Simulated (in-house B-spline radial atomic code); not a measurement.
Successive ionisation energies of radium; each step leads to the configuration of the next row (after the last: [Ne] 3s2 3p1/2(2)). Dirac energy differences include first-order Breit, QED and recoil terms. NIST's values go from ground level to ground level; the uncertainty of those that are theory runs from under 0.1 % in few-electron ions to several per cent in heavy many-electron ones. Computed with a B-spline radial code for spherical atoms: Dirac-Hartree-Fock, jj configuration that fills j = l - 1/2 first, finite nuclei.

A number in brackets counts the electrons of a j subshell.

```
  ion               configuration  ionisation energy (eV)  tabulated value (eV)    tabulated kind  computed minus tabulated (eV)  highest orbital  largest mean radius (bohr)
Ra64+      [Ar] 3d3/2(4) 3d5/2(2)                  7215.7                  7222  tabulated theory                             -6            3d5/2                     0.15749
Ra65+      [Ar] 3d3/2(4) 3d5/2(1)                       ?                     ?  tabulated theory                              ?                ?                           ?
Ra66+               [Ar] 3d3/2(4)                  7724.0                  7720  tabulated theory                              4            3d3/2                     0.15604
Ra67+               [Ar] 3d3/2(3)                  7898.4                  7890  tabulated theory                              8            3d3/2                     0.15526
Ra68+               [Ar] 3d3/2(2)                  8074.4                  8080  tabulated theory                             -6            3d3/2                     0.15447
Ra69+               [Ar] 3d3/2(1)                       ?                     ?  tabulated theory                              ?                ?                           ?
Ra70+                [Ne] 3s2 3p6                  8732.2                  8730  tabulated theory                              2            3p3/2                     0.15292
Ra71+  [Ne] 3s2 3p1/2(2) 3p3/2(3)                       ?                     ?  tabulated theory                              ?                ?                           ?
Ra72+  [Ne] 3s2 3p1/2(2) 3p3/2(2)                  9040.1                  9040  tabulated theory                              0            3p3/2                     0.15163
Ra73+  [Ne] 3s2 3p1/2(2) 3p3/2(1)                  9195.5                  9200  tabulated theory                             -5            3p3/2                     0.15101
```

Task: Fill in the row of Ra65+.

Result: ionisation energy (eV): 7382.4; tabulated value (eV): 7380; computed minus tabulated (eV): 2; highest orbital: 3d5/2; largest mean radius (bohr): 0.15676.

Task: Fill in the row of Ra69+.

Result: ionisation energy (eV): 8252.1; tabulated value (eV): 8250; computed minus tabulated (eV): 2; highest orbital: 3d3/2; largest mean radius (bohr): 0.1537.

Task: Fill in the row of Ra71+.

Result: ionisation energy (eV): 8885.7; tabulated value (eV): 8880; computed minus tabulated (eV): 6; highest orbital: 3p3/2; largest mean radius (bohr): 0.15225.

Time and hardware: 11 timed runs behind this took 0.16 to 0.81 s of wall time each (median 0.27 s), on one thread (processor not recorded).
